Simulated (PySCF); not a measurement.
**Finite-field polarisability of At (astatine, neutral)**

[Xe] 4f14 5d10 6s2 6p5, 2P determinant. Calculation: PySCF 2.14, in aug-cc-pVTZ-PP with ECP60MDF (6s5p4d2f, 55 functions); a scalar-relativistic core potential. Frozen: 5s2 5p6 5d10. Energy changes in a uniform field (μhartree):

| axis | F (au) | HF | MP2 | CCSD | CCSD(T) |
| --- | --- | --- | --- | --- | --- |
| x | 0.0024 | -99.079 | -102.072 | -102.183 | -102.636 |
| x | 0.0048 | -396.413 | -408.399 | -408.846 | -410.660 |
| y | 0.0022 | -96.837 | -99.917 | -99.841 | -100.451 |
| y | 0.0044 | -387.512 | -399.852 | -399.548 | -401.993 |

By symmetry the remaining axis equals y.

(1) Derive α along x at CCSD(T) from the two fields.

(2) And the mean polarisability at each level?

Spin-orbit coupling, absent here, splits the open shell strongly.

## Answers

(1) With ΔE = −αF²/2 − γF⁴/24, α = −(16 ΔE(F) − ΔE(2F))/(6F²) = 35.63 bohr³.

(2) The components xx, yy, zz at CCSD(T) are 35.63, 41.50, 41.50, the third axis being equal by symmetry to one of the two computed. Means: HF 38.14, MP2 39.33, CCSD 39.33, CCSD(T) 39.55 bohr³. Reference: 42 ± 4 bohr³ (recommended; Schwerdtfeger and Nagle, table of static dipole polarizabilities (2023 update)).
